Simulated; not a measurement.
Series: Si29H36 with surface Si-H replaced by Si-OH. All species are isolated molecules in the gas phase. Each species was relaxed from one start; no search for lower structures was made at this level.

The LUMO from two functionals at the same geometries (PBE-D3(BJ)/def2-SVP), both: PBE-D3(BJ)/def2-SVP and PBE0-D3(BJ)/def2-SVP.

```
species                                                                                   PBE-D3(BJ)/def2-SVP (eV)  PBE0-D3(BJ)/def2-SVP (eV)
----------------------------------------------------------------------------------------  ------------------------  -------------------------
0 of 12 monohydride sites (Si29H36 nanodot)                                                                  -2.43                      -1.82
2 of 12 monohydride sites (Si29H34(OH)2 nanodot, groups spread as far apart as possible)                     -2.52                      -1.90
4 of 12 monohydride sites (Si29H32(OH)4 nanodot, groups spread as far apart as possible)                     -2.49                      -1.90
9 of 12 monohydride sites (Si29H27(OH)9 nanodot, groups spread as far apart as possible)                     -2.89                      -2.28
```

Over these rows, drawn at random from the members with no instability flagged (it was tested for open shells, ions and some series alone), PBE minus PBE0-D3(BJ): mean -0.61 eV, from -0.62 eV to -0.60 eV.
